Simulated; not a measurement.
Reaction (formal exchange of groups at the Si–O bond): `F[SiH2]O[SiH2]F` + `CSS` → `F[SiH2]SS` + `CO[SiH2]F`

Program: an electronic-structure code. Geometries: PBE0-D4/def2-TZVP. ΔE: electronic, gas phase. CCSD(T)/CBS is the MP2 limit (def2-TZVPP, def2-QZVPP) plus CCSD(T) − MP2 in def2-TZVPP, frozen cores. DFT in def2-TZVPP. Each species was taken in one conformer, which may not be the lowest.

| species | r2SCANh-D4 energy (Eh) |
| --- | --- |
| `F[SiH2]O[SiH2]F` | -856.48691 |
| `CSS` | -836.85590 |
| `F[SiH2]SS` | -1187.56474 |
| `CO[SiH2]F` | -505.73215 |

Question: Work out ΔE.

Answer: ΔE = (-1187.56474) + (-505.73215) − (-856.48691) − (-836.85590) = 0.04592 Eh = +1.25 eV. CCSD(T)/CBS gives +1.29 eV.

Largest T1 diagnostic among the species: 0.012.

From PBE to PBE0 (25 % exact exchange), in def2-TZVPP and without D4, ΔE moves by +0.07 eV. At CCSD(T), def2-SVP lies −0.17 eV from the extrapolated value and def2-TZVPP −0.02 eV.

Wall times of runs on species here: PBE0-D4/def2-TZVP vibrational analysis (4 runs), 57 s to 2.6 min each. They ran on 2 to 4 threads of Intel Xeon Platinum 8488C (where recorded). Some shared hosts; development build.
